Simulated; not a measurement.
Species: CH₆AlSi, SMILES `[CH3][Al-][SiH3]` (charge -1, multiplicity 3).

Q: Give a relaxed geometry from PBE0-D3(BJ)/def2-TZVPD.

A: This is not unique; one that fits is the end point of this relaxation (other conformers can exist; outside a Z-matrix the atoms follow the SMILES, hydrogens last).
Cartesian coordinates (Å) in one orientation:
```xyz
9

C      1.968     0.393    -0.074
Al     0.197     0.870     0.779
Si    -1.840    -0.317     0.118
H      2.234    -0.653     0.116
H      1.941     0.544    -1.160
H      2.774     1.016     0.326
H     -3.038     0.198     0.874
H     -1.930    -1.814     0.346
H     -2.306    -0.236    -1.324
```
